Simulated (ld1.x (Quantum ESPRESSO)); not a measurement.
cadmium (Cd): excitation energies, all-electron against TM

Cd (Z = 48), norm-conserving Troullier–Martins (Kleinman–Bylander form), made with ld1.x (Quantum ESPRESSO) 7.5 (PBE, scalar-relativistic). Core [Ar] 3d10, reference 4s2 4p6 4d10 5s1.75 5p0 (charge +0.25). Waves: 4s (bound): rc 1.55 bohr; 4d (bound): rc 1.45 bohr; 4p (bound): rc 1.35 bohr. Local part: the p channel. Core correction: a·sin(br)/r model core inside 1.00 bohr.

Occupied shells without a wave of their own: 5s. They enter only through the test configuration that unscreens the potential, and ld1.x also counts them in the model core charge.

Energies are relative to the spin-unpolarised reference configuration 4s2 4p6 4d10 5s1.75 5p0; without spin polarisation the order of configurations can differ from experiment.

ld1.x takes every shell without a wave as core, so the model core holds the 5s electrons as well and exchange and correlation see them twice. This cancels in the reference configuration, but the file is broken for other ones, and its errors say nothing about a proper core correction.

| valence configuration | charge | ΔE all-electron (eV) | error AE − PS (meV) |
| --- | --- | --- | --- |
| 4s2 4p6 4d10 5s2 5p0 | 0 | -1.632 | +317 |
| 4s2 4p6 4d10 5s1 5p0 | +1 | 7.640 | -1312 |
| 4s2 4p6 4d10 5s0 5p0 | +2 | 24.766 | -3959 |
| 4s1 4p6 4d10 5s2 5p0 | +1 | 111.884 | +427 |
| 4s2 4p6 4d10 5s0 5p1 | +1 | 13.419 | -3025 |
| 4s2 4p5 4d10 5s2 5p0 | +1 | 72.568 | +546 |
| 4s2 4p6 4d9 5s2 5p0 | +1 | 16.343 | +488 |

Levels in the configuration 4s2 4p6 4d10 5s2 5p0:

```
level  all-electron (eV)  pseudo (eV)
   4s           -105.917     -105.675
   4p            -66.967      -66.736
   4d            -11.733      -11.521
   5s             -5.659       -6.809
```

These tests converged, but a pseudo level misses the all-electron one widely, so the file describes the atom poorly there or has found another state: 4s2 4p6 4d10 5s2 5p0: 5s by 1.1 eV; 4s2 4p6 4d10 5s1 5p0: 5s by 2.1 eV; 4s2 4p6 4d10 5s0 5p0: empty 5s by 3.2 eV; 4s1 4p6 4d10 5s2 5p0: 5s by 2.2 eV; 4s2 4p6 4d10 5s0 5p1: empty 5s by 2.5 eV; 4s2 4p5 4d10 5s2 5p0: 5s by 2.1 eV.

The potential misses its own reference levels by up to 1.4 eV, so it is not fit for use.

Time and hardware: the run behind this took 2 s of wall time on one thread (processor not recorded).
